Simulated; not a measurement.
One change: `O[CH2][GaH][Br]` becomes `O[CH2][GaH][OH]`.

PBE0-D4/def2-TZVP geometries, multiplicity 1. Each molecule was computed in one conformer, which needn't be the lowest.

Scalar relativity is left out up to krypton. Spin–orbit coupling is left out; it splits and shifts lone-pair levels of the heavy atoms by tenths of an eV.

| property | `O[CH2][GaH][Br]` |
| --- | --- |
| size of the dipole moment (PBE/def2-TZVPP) / D | 2.56 |
| zero-point energy (PBE0-D4/def2-TZVP) / kJ/mol | 128.2 |
| HOMO–LUMO gap (PBE/def2-TZVPP) / eV | 4.27 |
| HOMO energy (PBE0/def2-TZVPP) / eV | -7.76 |
| HOMO–LUMO gap (ωB97M-V/def2-TZVPP) / eV | 10.18 |
| LUMO energy (ωB97M-V/def2-TZVPP) / eV | 0.23 |

Problem. What does the change do to each property? (Estimate.)

Solution. The calculation gave: 
| property | `O[CH2][GaH][OH]` | shift |
| --- | --- | --- |
| size of the dipole moment (PBE/def2-TZVPP) / D | 2.03 | -0.53 |
| zero-point energy (PBE0-D4/def2-TZVP) / kJ/mol | 162.6 | 34.4 |
| HOMO–LUMO gap (PBE/def2-TZVPP) / eV | 4.01 | -0.26 |
| HOMO energy (PBE0/def2-TZVPP) / eV | -7.09 | 0.67 |
| HOMO–LUMO gap (ωB97M-V/def2-TZVPP) / eV | 10.11 | -0.07 |
| LUMO energy (ωB97M-V/def2-TZVPP) / eV | 0.75 | 0.52 |

With PBE0 the HOMO rises by 0.67 eV and the LUMO rises by 0.55 eV, so the gap narrows by about 0.12 eV. PBE moves the HOMO by 0.82 eV and ωB97M-V by 0.58 eV. The zero-point energy changes by 34.4 kJ/mol with +3 modes. Dipoles are sizes alone; their direction can turn.

Positive LUMOs are unbound, so they and the gaps depend on the basis.

Wall-clock times of runs on species here (8 to 9 atoms): PBE0-D4/def2-TZVPP single point (2 runs), 2 to 3.2 s each; B97M-V/def2-TZVPP single point (2 runs), 7 to 9.5 s each; wB97M-V/def2-TZVPP single point (2 runs), 7.5 to 11 s each; PBE0-D4/def2-TZVP relaxation (2 runs), 30 to 85 s each; PBE0-D4/def2-TZVP vibrational analysis (2 runs), 1.7 to 2.1 min each. They ran on 4 threads of Arm Neoverse V1 or Arm Neoverse V2. The hosts were shared, and the program was a development build.
